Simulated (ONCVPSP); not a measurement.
**PBE ONCV dataset for Lr (Z = 103), scalar-relativistic all-electron reference.**

- Element: Lr
- Generator: ONCVPSP 4.0.1
- Type: optimised norm-conserving Vanderbilt (ONCV)
- Functional: PBE
- Relativity: scalar-relativistic
- Frozen core: [Xe] 4f14 5d10 6s2
- Valence charge: 23
- Reference configuration: 5f14 6p6 7s2 7p1
- Partial waves: 7s: rc 3.00 bohr, ncon 4, nbas 9, qcut 2.1 1/bohr, 1 projector; 6p+7p: rc 2.75 bohr, ncon 5, nbas 8, qcut 6.1 1/bohr, 2 projectors; d scattering state at 0.28 Ha: rc 3.20 bohr, ncon 4, nbas 8, qcut 3.3 1/bohr, 1 projector; 5f: rc 1.50 bohr, ncon 4, nbas 9, qcut 10.4 1/bohr, 2 projectors, debl 1.4 Ha
- Local potential: polynomial inside 1.25 bohr (lpopt 5, dvloc0 3 Ha)
- Core correction: Teter function, fcfact 3.5, rcfact 1.45

In the d channel the program set the typed energies aside and used -0.108 Ha.

Calculated quality:

```json
{
  "Cutoffs needed": "49 Ha and 55 Ha (the cutoffs (Ha) at which the residual kinetic energy of the hardest occupied pseudo-wave falls to 1 and 0.1 mHa per electron)",
  "Ghost test": "ghosts flagged at negative energy: s at -221.6 eV, s at -6.6 eV; GHOST(+) flagged for p at 109.3 eV, d at 119.3 eV; a true bound ghost makes a file unfit for plane-wave use",
  "Configuration tests": "4 of 4 tests not solved or not reliable",
  "rms error of d²Exc/dni dnj": "3.45 mHa without and 1.29 mHa with the model core"
}
```

Generation and tests took about 6.9 s on one core of a shared server CPU.
